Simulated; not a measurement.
All-electron atom: Lu2+ in [Xe] 4f14 6s1. Method: scalar-relativistic Kohn-Sham, XLYP, spin-polarised, spherical densities, point nucleus; open shells are filled with parallel spins first (spin-orbit coupling, left out, can overturn this in heavy ions); computed with a radial shooting solver on a logarithmic mesh with Libxc functionals.

Local quantities along the radius. ELF = 1/(1 + alpha^2) is the electron localisation function; alpha = (tau - tau_W)/tau_unif compares the Pauli kinetic energy density with that of the uniform gas (summed over spins); -r V(r) is the screened charge that the Kohn-Sham potential of spin up presents (atomic units); s = |grad rho|/(2 (3 pi^2)^(1/3) rho^(4/3)) is the reduced gradient. tau is taken from the large components.

r (bohr)	ELF	alpha	-r V(r)	s
0.001111	0.999	0.02382	70.58	0.8304
0.001494	0.999	0.02546	70.41	0.7264
0.002025	0.999	0.02834	70.17	0.6516
0.002745	0.999	0.03314	69.86	0.6033
0.00372	0.998	0.04128	69.43	0.5779
0.005041	0.997	0.05570	68.87	0.5736
0.006778	0.993	0.08227	68.14	0.5898
0.009186	0.981	0.1391	67.17	0.6281
0.01245	0.931	0.2718	65.91	0.6839
0.01687	0.739	0.5942	64.30	0.7260
0.02268	0.422	1.170	62.32	0.6556
0.03074	0.343	1.385	59.80	0.4137
0.04167	0.568	0.8716	56.76	0.2801
0.05647	0.741	0.5910	53.09	0.3570
0.07653	0.611	0.7974	48.75	0.4799
0.1029	0.347	1.372	43.91	0.3840
0.1394	0.541	0.9213	38.49	0.2126
0.189	0.728	0.6107	32.70	0.3766
0.2561	0.391	1.248	26.74	0.5444
0.3444	0.354	1.350	20.99	0.1846
0.4667	0.705	0.6467	15.47	0.2744
0.6325	0.581	0.8487	10.80	0.5142
0.8572	0.350	1.364	7.458	0.5613
1.162	0.500	0.9992	5.270	0.5604
1.562	0.530	0.9425	3.921	0.8832
2.117	0.217	1.899	3.153	1.405
2.869	0.261	1.685	2.817	1.529
3.888	0.837	0.4421	2.563	2.419
5.227	0.972	0.1689	2.400	5.851
7.085	0.979	0.1455	2.211	21.47

On this mesh the ELF has minima near r = 0.026, 0.10, 0.30, 0.86, 2.5 bohr, which separate the shells, and maxima near 0.056 (0.74), 0.19 (0.73), 0.47 (0.71), 1.3 (0.56), 6.1 (0.98).

The calculation behind this took 0.44 s of wall time on one thread (processor not recorded).
